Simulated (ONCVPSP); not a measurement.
actinium (Ac) ONCV: all-electron and pseudo phase curves

Ac, optimised norm-conserving Vanderbilt (ONCV), made with ONCVPSP 4.0.1 (PBEsol, scalar-relativistic). Core [Xe] 4f14, reference 5d10 6s2 6p6 6d1 7s2. Waves: 6s+7s: rc 2.45 bohr, ncon 4, nbas 8, qcut 4.4 1/bohr, 2 projectors; 6p: rc 1.90 bohr, ncon 4, nbas 9, qcut 4.8 1/bohr, 1 projector; 5d+6d: rc 1.85 bohr, ncon 4, nbas 9, qcut 7.1 1/bohr, 2 projectors; f scattering state at 0.15 Ha: rc 2.45 bohr, ncon 4, nbas 9, qcut 4.6 1/bohr, 2 projectors, debl 3.1 Ha. Local part: polynomial inside 1.65 bohr (lpopt 1, dvloc0 2 Ha). Core correction: Teter function, fcfact 5.75, rcfact 1.55.

In the f channel the program set the typed energies aside and used 0.000, 3.100 Ha.

The phase is arctan(r·R′/R) of the radial function R(r), unwrapped; energies in Ha, scanned from -4 to 5 Ha. A pole is an energy at which the radial function vanishes at the test radius. The pseudo phase is shifted by a multiple of π to meet the all-electron one at the reference energy, and phase errors are pseudo minus all-electron; the curves can meet again beyond the range given. Levels narrower than the energy grid can be missing from the lists of poles.

```csv
channel,radius (bohr),reference energy (Ha),"poles, all-electron","poles, pseudo",unbroken range about the reference energy with phases within 0.05 rad,phase error 1 Ha above the reference energy (rad)
s,2.48,-0.15,"-1.24, 3.33","-1.24, 2.55, 3.72",below 2.5,-0.009
p,1.93,-0.74,1.37,"0.95, 3.73",below 1.0,-0.015
d,1.87,-0.08,"-2.81, 4.09","-2.81, 4.23",the whole range,+0.002
f,2.48,0.00,"0.28, 3.47","0.28, 3.48",below 1.0,+0.051
```

Note: no bound ghost flagged; GHOST(+) flagged for s at 73.2 eV.

Phases in the f channel:

```json
{"E (Ha)": "-3.98", "all-electron": "1.407", "pseudo": "1.407"}
{"E (Ha)": "-3.50", "all-electron": "1.395", "pseudo": "1.395"}
{"E (Ha)": "-3.02", "all-electron": "1.380", "pseudo": "1.379"}
{"E (Ha)": "-2.54", "all-electron": "1.359", "pseudo": "1.359"}
{"E (Ha)": "-2.06", "all-electron": "1.331", "pseudo": "1.332"}
{"E (Ha)": "-1.58", "all-electron": "1.289", "pseudo": "1.290"}
{"E (Ha)": "-1.10", "all-electron": "1.213", "pseudo": "1.215"}
{"E (Ha)": "-0.62", "all-electron": "1.014", "pseudo": "1.020"}
{"E (Ha)": "-0.14", "all-electron": "-0.500", "pseudo": "-0.495"}
{"E (Ha)": "0.34", "all-electron": "-1.620", "pseudo": "-1.615"}
{"E (Ha)": "0.82", "all-electron": "-1.951", "pseudo": "-1.924"}
{"E (Ha)": "1.30", "all-electron": "-2.860", "pseudo": "-2.706"}
{"E (Ha)": "1.78", "all-electron": "-4.191", "pseudo": "-4.144"}
{"E (Ha)": "2.26", "all-electron": "-4.496", "pseudo": "-4.488"}
{"E (Ha)": "2.74", "all-electron": "-4.613", "pseudo": "-4.612"}
{"E (Ha)": "3.22", "all-electron": "-4.683", "pseudo": "-4.683"}
{"E (Ha)": "3.70", "all-electron": "-4.738", "pseudo": "-4.736"}
{"E (Ha)": "4.18", "all-electron": "-4.796", "pseudo": "-4.785"}
{"E (Ha)": "4.66", "all-electron": "-4.878", "pseudo": "-4.841"}
```

Cost: the ONCVPSP run behind this took 4.7 s (wall time) on one thread (processor not recorded).
